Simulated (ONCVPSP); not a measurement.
## Logarithmic derivatives: titanium (Ti), ONCV

- Element: Ti
- Generator: ONCVPSP 4.0.1
- Type: optimised norm-conserving Vanderbilt (ONCV)
- Functional: PBE
- Relativity: fully relativistic
- Frozen core: [Ar]
- Valence charge: 4
- Reference configuration: 3d2 4s2
- Partial waves: 4s: rc 2.75 bohr, ncon 5, nbas 8, qcut 3.7 1/bohr, 2 projectors, debl 3.4 Ha; p scattering state at 0.26 Ha: rc 2.60 bohr, ncon 3, nbas 7, qcut 2.6 1/bohr, 2 projectors, debl 2.8 Ha; 3d: rc 2.40 bohr, ncon 3, nbas 8, qcut 5.9 1/bohr, 1 projector
- Local potential: polynomial inside 2.00 bohr (lpopt 5, dvloc0 -1 Ha)
- Core correction: polynomial model core, fcfact 0.7

Open shells are filled in proportion to 2j + 1.

In the p channel the program set the typed energies aside and used 0.050, 2.850 Ha (j = l + 1/2; the other j can differ).

The phase is arctan(r·R′/R) of the radial function R(r), unwrapped; energies in Ha, scanned from -2 to 5 Ha. A pole is an energy at which the radial function vanishes at the test radius. The pseudo phase is shifted by a multiple of π to meet the all-electron one at the reference energy, and phase errors are pseudo minus all-electron; the curves can meet again beyond the range given. Levels narrower than the energy grid can be missing from the lists of poles.

```json
{"channel": "s", "radius (bohr)": "2.79", "reference energy (Ha)": "-0.16", "poles, all-electron": "0.87, 4.63", "poles, pseudo": "-0.56, 0.90, 4.65", "unbroken range about the reference energy with phases within 0.05 rad": "above -0.4", "phase error 1 Ha above the reference energy (rad)": "+0.005"}
{"channel": "p3/2", "radius (bohr)": "2.65", "reference energy (Ha)": "0.05", "poles, all-electron": "-1.39, 1.56", "poles, pseudo": "1.49, 3.48", "unbroken range about the reference energy with phases within 0.05 rad": "-1.0 to 3.0", "phase error 1 Ha above the reference energy (rad)": "-0.015"}
{"channel": "p1/2", "radius (bohr)": "2.65", "reference energy (Ha)": "0.05", "poles, all-electron": "-1.42, 1.55", "poles, pseudo": "1.47, 3.51", "unbroken range about the reference energy with phases within 0.05 rad": "-1.1 to 3.0", "phase error 1 Ha above the reference energy (rad)": "-0.015"}
{"channel": "d5/2", "radius (bohr)": "2.43", "reference energy (Ha)": "-0.16", "poles, all-electron": "0.03, 2.74", "poles, pseudo": "0.04, 3.99", "unbroken range about the reference energy with phases within 0.05 rad": "below 0.3", "phase error 1 Ha above the reference energy (rad)": "+0.463"}
{"channel": "d3/2", "radius (bohr)": "2.43", "reference energy (Ha)": "-0.16", "poles, all-electron": "0.03, 2.74", "poles, pseudo": "0.03, 3.99", "unbroken range about the reference energy with phases within 0.05 rad": "below 0.3", "phase error 1 Ha above the reference energy (rad)": "+0.465"}
```

Note: ghosts flagged at negative energy: s at -15.6 eV; GHOST(+) flagged for p3/2 at 92.4 eV, p1/2 at 92.7 eV. A true bound ghost makes a file unfit for plane-wave use.

Phases in the d5/2 channel:

| E (Ha) | all-electron | pseudo |
| --- | --- | --- |
| -1.98 | 1.312 | 1.312 |
| -1.80 | 1.295 | 1.296 |
| -1.62 | 1.276 | 1.277 |
| -1.44 | 1.251 | 1.253 |
| -1.26 | 1.220 | 1.222 |
| -1.08 | 1.177 | 1.180 |
| -0.90 | 1.114 | 1.120 |
| -0.72 | 1.009 | 1.019 |
| -0.54 | 0.792 | 0.808 |
| -0.36 | 0.136 | 0.160 |
| -0.18 | -1.058 | -1.057 |
| 0.00 | -1.527 | -1.520 |
| 0.18 | -1.738 | -1.715 |
| 0.36 | -1.905 | -1.853 |
| 0.54 | -2.107 | -1.992 |
| 0.72 | -2.439 | -2.175 |
| 0.90 | -3.032 | -2.459 |
| 1.08 | -3.701 | -2.915 |
| 1.26 | -4.099 | -3.473 |
| 1.44 | -4.307 | -3.893 |
| 1.62 | -4.428 | -4.143 |
| 1.80 | -4.508 | -4.293 |
| 1.98 | -4.566 | -4.391 |
| 2.16 | -4.610 | -4.459 |
| 2.34 | -4.646 | -4.510 |
| 2.52 | -4.678 | -4.549 |
| 2.70 | -4.706 | -4.581 |
| 2.88 | -4.733 | -4.607 |
| 3.06 | -4.760 | -4.629 |
| 3.24 | -4.789 | -4.648 |
| 3.42 | -4.821 | -4.666 |
| 3.60 | -4.859 | -4.682 |
| 3.78 | -4.908 | -4.696 |
| 3.96 | -4.978 | -4.710 |
| 4.14 | -5.089 | -4.723 |
| 4.32 | -5.299 | -4.737 |
| 4.50 | -5.782 | -4.750 |
| 4.68 | -6.647 | -4.763 |
| 4.86 | -7.202 | -4.778 |

Run time: the ONCVPSP run behind this needed 4.9 s of wall time on one thread (processor not recorded).
